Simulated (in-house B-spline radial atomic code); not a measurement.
# Th4+: [Xe] 4f14 5d10 6s2 6p6

Method: Dirac-Kohn-Sham LDA VWN5, spherical fractional occupations, Fermi nucleus of rms radius 5.7848 fm. Calculated with a radial B-spline atomic code at the basis-set limit.

Effective charges: Z_r = [3n² - l(l+1)]/(2<r>) from the radius, Z_e = n√(-2ε) from the energy, and Slater's rules. Values are occupation-weighted means over j. An effective charge above Z reflects the relativistic contraction of the inner shells.

```
shell  electrons   ε (eV)  <r> (bohr)     Z_r    Z_e  Slater
   1s          2  -109620     0.01412  106.26  89.76   89.70
   2s          2   -20336     0.05851  102.55  77.32   85.85
   2p          6   -17334     0.05411   92.41  71.39   85.85
   3s          2  -5120.7      0.1522   88.68  58.20   78.75
   3p          6  -4267.1      0.1551   80.61  53.13   78.75
   3d         10  -3372.5      0.1422   73.82  47.23   68.85
   4s          2  -1311.2      0.3319   72.32  39.27   62.25
   4p          6  -1027.7      0.3546   64.87  34.76   62.25
   4d         10  -697.43      0.3711   56.60  28.64   50.85
   4f         14  -361.56      0.3708   48.55  20.62   39.45
   5s          2  -314.99      0.6978   53.74  24.06   32.35
   5p          6  -226.98       0.781   46.74  20.42   32.35
   5d         10  -123.67      0.9295   37.12  15.07   18.85
   6s          2   -78.34       1.518   35.58  14.40   12.25
   6p          6  -55.819       1.801   29.43  12.15   12.25
```

The least bound orbital is 6p3/2 at -52.98 eV, and it is also the most diffuse (<r> = 1.864 bohr).

Spin-orbit splittings of the orbital energies (j = l + 1/2 above j = l - 1/2 when positive): 2p 3429 eV, 3p 785.2 eV, 3d 161.3 eV, 4p 202.6 eV, 4d 37.5 eV, 4f 9.564 eV, 5p 46.79 eV, 5d 6.891 eV, 6p 8.52 eV.

For the 1s electron the small component carries 12.1 % of the norm, the zero-frequency Breit interaction raises the level by 472.8 eV, self-energy by 320 eV, and vacuum polarisation lowers it by 77.24 eV.

The calculation behind this took 4.2 s (wall time) on one thread (processor not recorded).
